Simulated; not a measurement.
The gradient vanishes at this geometry of H5NSi2 (point group Cs).

```xyz
8

Si     0.9181    -0.6026    -0.1987
Si    -1.2916     0.2176    -0.0045
N      2.3173     0.0993     0.2291
H      1.0566    -1.9632    -0.8019
H     -1.4121     1.4932    -0.7766
H     -1.5870     0.4979     1.4350
H     -2.2797    -0.7757    -0.5299
H      2.2784     1.0335     0.6474
```
Charge 0, spin multiplicity 1.

Task: A frequency calculation with PBE/def2-TZVP, restricted follows. What does it show?

Result: First-order saddle, 67i cm⁻¹. Modes (cm⁻¹): 67i, 166, 308, 387, 480, 486, 684, 745, 801, 856, 898, 901 (the lowest ones). The lowest imaginary mode moves mainly H7, H5, H6, H4, H8. Stepping along it and relaxing lowers the energy by 1.46 kJ/mol: the bonds are kept (that point against this one: another conformation, H–Si–Si–N torsions 0/120° against 59/180°), and the point group is then Cs (minimum). Another start of this set ends 79.3 kJ/mol lower than the final point (N1[SiH2][SiH2]1; C2v).
